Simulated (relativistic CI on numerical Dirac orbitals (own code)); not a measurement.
## Radial parameters of Bk69+

Calculated at this level of theory: Dirac-Coulomb-Breit CI, KLI orbitals optimised for each configuration, QED by a radiative potential, unscaled Slater integrals (own radial code, finite nucleus).

Slater integrals F^k, G^k are unscaled and averaged over j, outside the closed core [Ne]; ζ comes from projecting the Hamiltonian with its Breit term on Σ l·s of the shell.

- 3s2 3p6 3d9 4s: ζ(3d) = 780620, G^2(3d,4s) = 93854 cm⁻¹; <r>(3d) = 0.1244, <r^2>(3d) = 0.01798, <r>(4s) = 0.2603, <r^2>(4s) = 0.07657 (bohr units).
- 3s2 3p6 3d9 4p: ζ(3d) = 780780, F^2(3d,4p) = 277320, G^1(3d,4p) = 88695, G^3(3d,4p) = 90645, ζ(4p) = 2.3598e+06 cm⁻¹; <r>(3d) = 0.1244, <r^2>(3d) = 0.01798, <r>(4p) = 0.2707, <r^2>(4p) = 0.08349 (bohr units).
- 3s2 3p6 3d9 4d: ζ(3d) = 780580, F^2(3d,4d) = 296010, F^4(3d,4d) = 152820, G^0(3d,4d) = 91443, G^2(3d,4d) = 119520, G^4(3d,4d) = 95294, ζ(4d) = 284430 cm⁻¹; <r>(3d) = 0.1245, <r^2>(3d) = 0.01798, <r>(4d) = 0.2674, <r^2>(4d) = 0.082 (bohr units).

Averages of the first 10 configurations, taken without configuration mixing, which lowers the lowest level and can move excited configurations by several eV; other configurations of the list can lie among them:

| Configuration | Parity | States | Average energy above the lowest level (eV) |
| --- | --- | --- | --- |
| 3s2 3p6 3d10 | even | 1 | 0.5 |
| 3s2 3p6 3d9 4s | even | 20 | 3118.8 |
| 3s2 3p6 3d9 4p | odd | 60 | 3571.0 |
| 3s2 3p6 3d9 4d | even | 100 | 3995.0 |
| 3s2 3p5 3d10 4s | odd | 12 | 4234.2 |
| 3s2 3p6 3d9 4f | odd | 140 | 4276.9 |
| 3s2 3p5 3d10 4p | even | 36 | 4686.9 |
| 3s2 3p6 3d8 4s2 | even | 45 | 6288.5 |
| 3s2 3p6 3d8 4s 4p | odd | 540 | 6731.7 |
| 3s2 3p5 3d10 4d | odd | 60 | 5109.8 |

Time and hardware: the run behind this needed 1.5 s (wall time) on one thread (processor not recorded).
